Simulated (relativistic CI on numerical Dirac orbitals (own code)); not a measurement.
Slater and spin-orbit integrals, Rf⁵²⁺

Calculated at this level of theory: Dirac-Coulomb-Breit CI, orbitals from a KLI potential per configuration, QED by a radiative potential, unscaled Slater integrals (own radial code, finite nucleus).

Slater integrals F^k, G^k are unscaled and averaged over j, outside the closed core [Ar] 3d10 4p6 4d10; ζ comes from projecting the Hamiltonian with its Breit term on Σ l·s of the shell.

- 4s²4f⁶: F^2(4f,4f) = 416800, F^4(4f,4f) = 273450, F^6(4f,4f) = 200570, ζ(4f) = 64937 cm⁻¹; <r>(4f) = 0.2554, <r^2>(4f) = 0.07406 (bohr units).
- 4s²4f⁵5s: F^2(4f,4f) = 419160, F^4(4f,4f) = 275090, F^6(4f,4f) = 201800, ζ(4f) = 65795, G^3(4f,5s) = 56172 cm⁻¹; <r>(4f) = 0.2542, <r^2>(4f) = 0.07333, <r>(5s) = 0.4493, <r^2>(5s) = 0.2258 (bohr units).
- 4s²4f⁵5p: F^2(4f,4f) = 419370, F^4(4f,4f) = 275250, F^6(4f,4f) = 201920, ζ(4f) = 65890, F^2(4f,5p) = 170780, G^2(4f,5p) = 48124, G^4(4f,5p) = 46913, ζ(5p) = 1.105e+06 cm⁻¹; <r>(4f) = 0.2541, <r^2>(4f) = 0.07327, <r>(5p) = 0.481, <r^2>(5p) = 0.2601 (bohr units).

Averages of the first 5 configurations, taken without configuration mixing, which lowers the lowest level and can move excited configurations by several eV; other configurations of the list can lie among them:

```
Configuration  Parity  States  Average energy above the lowest level (eV)
       4s²4f⁶    even    3003                                       112.6
     4s²4f⁵5s     odd    4004                                       632.8
     4s²4f⁵5p    even   12012                                       867.5
        4s4f⁷     odd    6864                                      1683.0
     4s²4f⁵6s     odd    4004                                      1519.5
```

Cost: the calculation behind this took 2.8 s of wall time on one thread (processor not recorded).
